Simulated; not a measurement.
Program: an electronic-structure code.

input.yaml

```yaml
crystal:
  periodic: [false, false, false]
  atoms:
    - { symbol: C, position_ang: [-0.944921, -0.007993, 1.407965] }
    - { symbol: C, position_ang: [0.327151, 0.127405, 0.516222] }
    - { symbol: S, position_ang: [1.750308, 0.369477, 1.648987] }
    - { symbol: C, position_ang: [0.431422, -1.083475, -0.506974] }
    - { symbol: Si, position_ang: [-0.256802, 0.074986, -1.803166] }
    - { symbol: "N", position_ang: [0.210778, 1.236252, -0.528223] }
    - { symbol: H, position_ang: [-1.103512, 0.910473, 1.987512] }
    - { symbol: H, position_ang: [-1.831236, -0.187643, 0.78625] }
    - { symbol: H, position_ang: [-0.837539, -0.845159, 2.10893] }
    - { symbol: H, position_ang: [2.627772, 0.569706, 0.63617] }
    - { symbol: H, position_ang: [-0.152286, -1.956623, -0.201372] }
    - { symbol: H, position_ang: [1.469983, -1.389063, -0.670886] }
    - { symbol: H, position_ang: [0.441467, 0.257996, -3.056151] }
    - { symbol: H, position_ang: [-1.671672, -0.0881, -2.077006] }
    - { symbol: H, position_ang: [-0.482711, 1.961162, -0.218958] }
basis:
  gaussian: { orbitals: STO-3G }
hamiltonian:
  xc: r2scanh
md:
  timestep: 0.5
  n_steps: 25
  ensemble: nvt_langevin
  temperature: 400.0
  initial_velocities: maxwell_boltzmann
  seed: 241108
  friction: 0.01
  temperature_schedule: [{ n_steps: 500, end_temperature: 100.0 }]
scf:
  lower_state_search: "off"
```

Command:

```bash
$ dft run input.yaml --threads 1 --pin off --max-ram 2048MiB --backend cpu --events-out ev --progress --plain --runs-dir out
```

**Question.** What does the program answer?

**Answer.** The program refused the input.

```
Error: invalid value for `md.temperature_schedule`: takes 500 steps (the sum of its n_steps), more than the run's md.n_steps: 25 — raise that, or shorten the schedule
```

Timing: the r2SCANh/STO-3G dynamics run behind this (15 atoms in its input) lasted 0.02 s of wall time on one thread of Arm Neoverse V2. The host was shared with other jobs. The program was a development build.
